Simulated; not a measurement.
`Br[SiH2]C1=CN1` + `C=N` → `C=N[SiH2]Br` + `C1=CN1` at 700 K and 1 bar (ligand exchange at the Si–C bond).

Program: an electronic-structure code. Geometries: PBE0-D4/def2-TZVP. ΔE: electronic, gas phase. CBS: MP2 limit from def2 TZ/QZ plus the TZ coupled-cluster correction, frozen cores. This one scheme is used for every species. For Br outer-core shells are correlated without core-valence functions, which leaves a few kJ/mol of doubt a bond. Scalar relativity is left out up to krypton. One conformer a species, not always the lowest.

```
         species  CCSD(T)/CBS energy (Eh)  H − E (kJ/mol)  S (J/(mol·K))
`Br[SiH2]C1=CN1`              -2995.53136           213.3          460.9
           `C=N`                -94.52360           135.6          268.6
   `C=N[SiH2]Br`              -2957.59030           190.2          418.9
        `C1=CN1`               -132.46664           155.6          307.6
```

H − E and S are ideal-gas, rigid-rotor, harmonic terms from PBE0-D4/def2-TZVP, for one conformer and one mirror image of each species. 1 Eh = 2625.50 kJ/mol, R = 8.31446 J/(mol·K).

Q: By hand: ΔE, ΔH, ΔS and ΔG.

A: ΔE = (-2957.59030) + (-132.46664) − (-2995.53136) − (-94.52360) = -0.00198 Eh = -5.2 kJ/mol. Δ(H − E) = 190.2 + 155.6 − 213.3 − 135.6 = -3.1, so ΔH = -8.3 kJ/mol. ΔS = 418.9 + 307.6 − 460.9 − 268.6 = -3.0 J/(mol·K). ΔG = -8.3 − 700 × (-3.0)/1000 = -6.2 kJ/mol.

Q: By hand: the equilibrium constant, and the temperature at which ΔG would vanish if ΔH and ΔS stayed fixed.

A: log₁₀ K = −ΔG/(RT ln 10) = 0.5. ΔG = 0 at ΔH/ΔS = 2767 K, far beyond where these terms or the molecules hold.

The number of gas molecules stays the same, so ΔS is small and ΔH decides. A doubt of 5 kJ/mol in ΔE shifts log₁₀ K by 0.4 here. Other conformers and mirror images would add mixing entropy, several J/(mol·K) or more a flexible species. These are equilibria of isolated gas molecules and say nothing of rates. Largest T1 diagnostic: 0.012 (customary marks: 0.02 for closed shells, 0.045 for open ones).

Wall times of runs on species here (5 to 9 atoms): PBE0-D4/def2-TZVP relaxation (4 runs), 6 to 45 s each; PBE0-D4/def2-TZVP vibrational analysis (4 runs), 11 s to 2.6 min each. They ran on 2 to 4 threads of Arm Neoverse V1 or Arm Neoverse V2 (where recorded). Some hosts were shared with other jobs. The program was a development build.
